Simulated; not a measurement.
Cartesian coordinates in Å:
```
C 1.1690 1.4316 -0.5311
C 0.7203 0.0614 -0.0551
N 0.6627 0.0355 1.4078
Si -1.0279 -0.3332 -0.6455
N -1.6879 -1.6196 0.2981
H 0.4980 2.2105 -0.1602
H 2.1787 1.6615 -0.1721
H 1.1908 1.4872 -1.6229
H 1.4125 -0.6917 -0.4686
H 1.5529 0.3120 1.8080
H 0.4647 -0.9038 1.7313
H -1.0164 -0.8047 -2.0596
H -1.8247 0.9261 -0.5566
H -2.1891 -2.3587 -0.1661
H -2.1036 -1.4142 1.1927
```

Total charge 0; spin multiplicity 1.

List the B3LYP/def2-TZVPP orbital energies in eV. (An estimate is asked.)

The program gave: Occupied: -1798.62, -388.98, -388.88, -277.01, -276.49, -143.13, -98.46, -98.44, -98.42, -24.03, -23.01, -19.90, -16.40, -14.15, -13.47, -13.02, -12.64, -11.62, -10.42, -10.10, -9.89, -9.02, -8.41, -7.19, -6.38. Lowest empty: 0.33, 0.86, 1.54, 1.93, 2.06, 2.29, 2.35, 2.77.

B3LYP here is the variant with VWN-RPA as its local correlation; programs differ in this.
